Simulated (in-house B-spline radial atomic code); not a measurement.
**RPBE excitations of the seaborgium ion Sg⁶⁺**

Method: RPBE. Computed with a B-spline radial code for spherical atoms: linear response of the closed shell [Rn] 5f14 with the functional's adiabatic kernel; scalar-relativistic (spin-free one-electron X2C), finite nucleus, no spin-orbit coupling, no double excitations, S, P, D and F terms only; shells from n = 4 respond. Only terms of natural parity with L up to 3 were computed.

Spin-orbit coupling is strong here, so these LS terms don't match observed levels.

Command:
```bash
python run_td.py task.json out
```
Settings (radii: box in bohr, nucleus in fm):
```
Z                        106
electrons                100
configuration            [Rn] 5f14
hamiltonian              x2c
method                   rpbe,pbe
box_radius               14.35
rms_radius               5.96664
intervals                69
```

Cost of the run: 5.6 s on 1 thread of Intel(R) Xeon(R) Platinum 8259CL CPU @ 2.50GHz (Skylake/Cascade Lake), with other jobs on the host.

The lowest states, in the order of their Tamm-Dancoff energies; the method's threshold (minus the highest occupied level) is 98.49 eV. Labels give the largest channel, * marks a mixed state, and oscillator strengths are full-response dipole values. Semilocal kernels can invert the small singlet-triplet splittings of Rydberg terms. Energies in eV:

```tsv
state	full response	Tamm-Dancoff	oscillator strength
5f → 6d 3P	33.42	33.48	-
5f → 6d 3F	33.87	33.90	-
5f → 6d 1F	?	?	-
5f → 6d 1P	36.09	36.30	0.24
5f → 7s 3F	38.20	38.21	-
5f → 7s 1F	38.42	38.43	-
6p → 6d 3P	42.37	42.44	-
6p → 6d 3F	42.74	42.79	-
6p → 6d 1F	44.63	44.67	-
6p → 7s 3P	47.68	47.69	-
6p → 7s 1P*	47.84	47.99	0.0173
5f → 7p 3D	?	?	-
```

(1) Where does 5f → 7p 3D lie?

(2) Where does 5f → 6d 1F lie?

(3) How large is the singlet-triplet splitting of 5f → 6d (F terms) in Tamm-Dancoff?

(4) What polarisabilities and dispersion coefficient does the method give?

Results:

(1) At 51.80 eV in full response, 51.80 eV in Tamm-Dancoff.

(2) At 34.63 eV in full response, 34.64 eV in Tamm-Dancoff.

(3) 0.742 eV, from the unrounded values.

(4) Dipole 2.948 bohr³, quadrupole 3.81 bohr⁵, C6 16.36 hartree·bohr⁶ for two such species.
